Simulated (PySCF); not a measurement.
Vertical excitations of a molecule CH7FOSi3 from TDA-PBE/def2-SVPD in PySCF, as energy in eV (oscillator strength): 4.38 (0.005), 4.94 (0.058), 5.36 (0.049), 5.70 (0.014), 5.89 (0.000), 6.20 (0.005), 6.37 (0.048), 6.39 (0.000), 6.53 (0.003), 6.56 (0.075). Lowest triplet (TDA): 3.69 eV. Geometry: ωB97X-D3(BJ)/def2-SVP. The geometry has at least one imaginary mode, so it is a saddle point at that level. The values are those of a single conformer.

Pick the molecule that these values belong to.
A) O[Si]1(F)[SiH2]C[SiH2]1
B) O=C[SiH2][SiH2][SiH2]F
C) F[Si@@H]1O[SiH2][C@@H]1[SiH3]
D) O=C([SiH3])[Si@@H](F)[SiH3]

A, O[Si]1(F)[SiH2]C[SiH2]1
